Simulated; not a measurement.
Correlation energies from several functionals, in hartree. Species: As3+ [Ar] 3d10 4s2; Kr [Kr]; Mn2+ [Ar] 3d5. Calculated with a radial shooting solver on a logarithmic mesh with Libxc functionals: non-relativistic Kohn-Sham, r2SCAN, spin-polarised, spherical densities, point nucleus; meta-GGA in the generalised Kohn-Sham scheme. Every spin shell is full or empty, so the densities are truly spherical. Functionals are evaluated on that one density, not self-consistently.

PW92: As3+ -2.8172; Kr -3.2695; Mn2+ -1.9773
PZ: As3+ -2.8140; Kr -3.2677; Mn2+ -1.9658
Wigner: As3+ -1.6101; Kr -1.9088; Mn2+ -1.1265
Chachiyo: As3+ -2.7772; Kr -3.2219; Mn2+ -1.9389
PBE: As3+ -1.4778; Kr -1.7660; Mn2+ -1.0075
PBEsol: As3+ -1.6930; Kr -2.0155; Mn2+ -1.1591
LYP: As3+ -1.4966; Kr -1.7494; Mn2+ -1.0337
P86: As3+ -1.6825; Kr -2.0078; Mn2+ -1.1383
PW91: As3+ -1.6097; Kr -1.9133; Mn2+ -1.1003
TPSS: As3+ -1.4820; Kr -1.7695; Mn2+ -1.0109
revTPSS: As3+ -1.5033; Kr -1.7966; Mn2+ -1.0282
SCAN: As3+ -1.4885; Kr -1.7586; Mn2+ -1.0018
r2SCAN: As3+ -1.4988; Kr -1.7723; Mn2+ -1.0084
B95: As3+ -1.7984; Kr -2.1126; Mn2+ -1.1928
Tao-Mo: As3+ -1.4135; Kr -1.6871; Mn2+ -0.95000

Time and hardware: 3 timed runs behind this took 0.14 to 0.18 s of wall time each, on one thread (processor not recorded).
